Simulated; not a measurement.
Reactions of CH4ClGeI (`[CH3][GeH]([Cl])[I]`).

Computed with an electronic-structure code on PBE0-D4/def2-TZVP structures; ΔE is electronic, products minus reactants. CCSD(T)/CBS adds triple-zeta CCSD(T) − MP2 to the extrapolated MP2 energy (def2 sets, frozen cores). This one scheme is used for every species. Functionals use def2-TZVPP. B3LYP here is the variant with VWN-RPA as its local correlation; programs differ in this. def2 core potentials past Kr. For Br, Ge, I outer-core shells are correlated without core-valence functions, which leaves a few kJ/mol of doubt a bond. Scalar relativity is left out up to krypton. One conformer a species, not always the lowest.

```
                                                                                reaction  CCSD(T)/CBS(def2) (eV)
                               `[CH3][GeH]([Cl])[I]` + H₂O → `[CH3][GeH]([OH])[Cl]` + HI                       ?
                     `[CH3][GeH]([Cl])[I]` + `O[SiH3]` → `[CH3][GeH]([SiH3])[Cl]` + `OI`                    3.16
                              `[CH3][GeH]([Cl])[I]` + `CBr` → `[CH3][GeH2][Cl]` + `BrCI`                    1.53
   `[CH3][GeH]([Cl])[I]` + `[SH][Al]([Cl])[Cl]` → `C[S][Al]([Cl])[Cl]` + `[Cl][GeH2][I]`                    0.70
`[CH3][GeH]([Cl])[I]` + `O[Si]([SiH3])(Cl)Cl` → `CO[Si]([SiH3])(Cl)Cl` + `[Cl][GeH2][I]`                    1.04
                               `[CH3][GeH]([Cl])[I]` + HCl → `[CH3][GeH]([Cl])[Cl]` + HI                       ?
                       `[CH3][GeH]([Cl])[I]` + `BCCN` → `[CH3][GeH]([NH2])[Cl]` + `BCCI`                    0.30
```

**Question.** Fill in the missing values. (An estimate is asked.)

**Answer.** The program gave: `[CH3][GeH]([Cl])[I]` + H₂O → `[CH3][GeH]([OH])[Cl]` + HI: +0.56 eV; `[CH3][GeH]([Cl])[I]` + HCl → `[CH3][GeH]([Cl])[Cl]` + HI: +0.13 eV.

Largest T1 diagnostic: 0.011, for `CO[Si]([SiH3])(Cl)Cl`.

Wall-clock times of runs on species here (2 to 12 atoms): PBE0-D4/def2-TZVPP single point (20 runs), 0.2 to 19 s each; PBE0-D4/def2-TZVP vibrational analysis (18 runs), 0.8 s to 4.3 min each. They ran on 2 to 4 threads of various AMD EPYC, Arm Neoverse and Intel Xeon processors (where recorded). Some hosts were shared, so the times are rough. The program was a development build.
